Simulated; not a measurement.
Compare A (`CBC[SiH2]S`) with its isomer B (`CB[SiH2]SC`).

Gas-phase electronic energies from the program, PBE0-D4/def2-TZVP geometries. CBS: MP2 limit from def2 TZ/QZ plus the TZ coupled-cluster correction, frozen cores. DFT in def2-TZVPP. One conformer a species, not always the lowest.

A:

Z-matrix (Å, degrees):
```
C
B 1 1.559
H 1 1.098 2 108.2
H 1 1.095 2 110.8 3 -114.4
H 1 1.092 2 115.5 3 121.1
C 2 1.552 1 123.0 3 -117.0
H 2 1.202 1 118.3 3 63.8
Si 6 1.878 2 106.8 1 -80.8
H 6 1.097 2 113.5 1 33.1
H 6 1.093 2 114.7 1 160.2
S 8 2.145 6 112.4 2 -38.3
H 8 1.487 6 110.1 2 -162.4
H 8 1.484 6 110.9 2 76.4
H 11 1.344 8 94.9 6 -54.9
```

B:

```xyz
14

C    -1.966   -1.427    1.028
B    -0.597   -0.966    1.584
Si    0.732    0.139    0.545
S    -0.079    0.624   -1.368
C     1.281    1.604   -2.064
H    -1.739   -2.424    0.607
H    -2.372   -0.839    0.204
H    -2.731   -1.601    1.788
H    -0.256   -1.330    2.677
H     1.065    1.394    1.286
H     2.027   -0.590    0.376
H     2.190    1.008   -2.144
H     1.472    2.490   -1.458
H     0.974    1.917   -3.062
```

**Question.** Which is lower in electronic energy at CCSD(T)/CBS, and by how much? (Estimate.)

**Answer.** Computed: A, by 95.9 kJ/mol.

**Question.** Give E(B) − E(A) in kJ/mol with CCSD(T)/def2-TZVPP, CCSD/def2-TZVPP, ωB97M-V, PBE0-D4, HF/def2-TZVPP, LDA (SPW92), MP2/def2-TZVPP. (Estimate.)

**Answer.** The program gave: CCSD(T)/def2-TZVPP 97.8, CCSD/def2-TZVPP 97.8, ωB97M-V 101.1, PBE0-D4 91.9, HF/def2-TZVPP 91.7, LDA (SPW92) 96.6, MP2/def2-TZVPP 104.6. None reverses the order clearly.

**Question.** Does the order hold for the free energy at 298.15 K (harmonic terms from PBE0-D4)? (An estimate is asked.)

**Answer.** Computed: Yes: G(B) − G(A) = +97.9 kJ/mol, for one conformer each. Modes under 60 cm⁻¹, often nearly free rotors, make the harmonic entropy too high.

Largest T1 diagnostic: 0.011.

The D4 term adds +3.3 kJ/mol with B3LYP and +2.0 kJ/mol with PBE0; it sums over pairs of atoms, weighted by their polarisabilities, and B3LYP, whose exchange is more repulsive, gets the larger term. At CCSD(T), def2-SVP lies +3.6 kJ/mol from the extrapolated value and def2-TZVPP +2.0 kJ/mol.

B3LYP here is the variant with VWN-RPA as its local correlation; programs differ in this.

Wall-clock times of runs on species here (14 atoms): PBE0-D4/def2-TZVPP single point (2 runs), 4.8 to 5.5 s each; CCSD(T)/def2-SVP single point (2 runs), 6 to 9 s each; B97M-V/def2-TZVPP single point (2 runs), 11 to 15 s each; PBE0-D4/def2-TZVP relaxation (2 runs), 51 to 69 s each; PBE0-D4/def2-TZVP vibrational analysis (2 runs), 4.3 to 4.5 min each; CCSD(T)/def2-TZVPP single point (2 runs), 7.3 to 17 min each. They ran on 4 threads of Arm Neoverse V2 (where recorded). Some hosts were shared, so the times are rough. The program was a development build.
